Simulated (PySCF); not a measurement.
Intended: CH5BFN, singlet, at a GFN2-xTB geometry, HF/6-31G, TDA run with PySCF.

Here is a job for PySCF.
```python
from pyscf import gto, scf, tdscf

mol = gto.M(
    atom='''
B    -0.25199469    0.76231177    0.19931135
F     0.42442405    1.43317286    1.13799954
H    -1.17362293    1.27723897   -0.30461586
N     0.18817932   -0.50724772   -0.11520183
C    -0.36186125   -1.42727562   -1.08163436
H     0.99418790   -0.87734548    0.36902233
H    -0.68324154   -2.35336896   -0.59763441
H     0.37833563   -1.67583847   -1.84682402
H    -1.22158980   -0.96641286   -1.56228167
''',
    basis='6-31g',
    verbose=4,
)

mf = scf.RHF(mol)
mf.max_cycle = 2
mf.kernel()
td = mf.TDA()
td.nstates = 5
td.kernel()
td.analyze()
```

Output, abridged:

```
      15 -> 17        0.45680
      16 -> 18       -0.45920
      16 -> 19        0.23720
Excited State   2:      9.59807 eV    129.18 nm  f=0.0059
      15 -> 17       -0.52701
      16 -> 18       -0.39766
      16 -> 19        0.20355
Excited State   3:      9.82873 eV    126.14 nm  f=0.3871
      16 -> 17       -0.68172
Excited State   4:     11.51364 eV    107.68 nm  f=0.0460
      16 -> 18        0.23424
      16 -> 19        0.47824
      16 -> 20        0.17116
      16 -> 22        0.37989
Excited State   5:     11.74771 eV    105.54 nm  f=0.0065
      13 -> 17        0.13715
      16 -> 18       -0.22124
      16 -> 19       -0.36324
      16 -> 20        0.18559
      16 -> 22        0.45887
      16 -> 24        0.12470

** Transition electric dipole moments (AU) **
state          X           Y           Z        Dip. S.      Osc.
  1         0.1344      0.0858     -0.1581      0.0504      0.0118
  2        -0.0948     -0.0605      0.1116      0.0251      0.0059
  3         0.1802     -1.1611     -0.4766      1.6077      0.3871
  4        -0.2418     -0.1543      0.2845      0.1632      0.0460
  5         0.0897      0.0573     -0.1056      0.0225      0.0065

** Transition velocity dipole moments (imaginary part, AU) **
state          X           Y           Z        Dip. S.      Osc.
  1         0.0119      0.0076     -0.0140      0.0004      0.0007
  2        -0.0312     -0.0199      0.0367      0.0027      0.0051
  3         0.0241     -0.2390     -0.1092      0.0696      0.1285
  4        -0.0855     -0.0546      0.1006      0.0204      0.0321
  5         0.0308      0.0196     -0.0362      0.0026      0.0041

** Transition magnetic dipole moments (imaginary part, AU) **
state          X           Y           Z
  1         0.0647      0.7959      0.4867
  2        -0.5630     -0.2032     -0.5886
  3        -0.1166     -0.0744      0.1372
  4         0.8095     -0.6356      0.3431
  5        -0.4688      0.2421     -0.2671
```

Find the mistake and give the fix.

The response ran on an unconverged SCF. The run doesn't converge: `WARN: Ground state SCF is not converged`. Mend: converge the SCF first.
```diff
 mf = scf.RHF(mol)
-mf.max_cycle = 2
 mf.kernel()
```
The mended run converges to -219.37183 Eh.
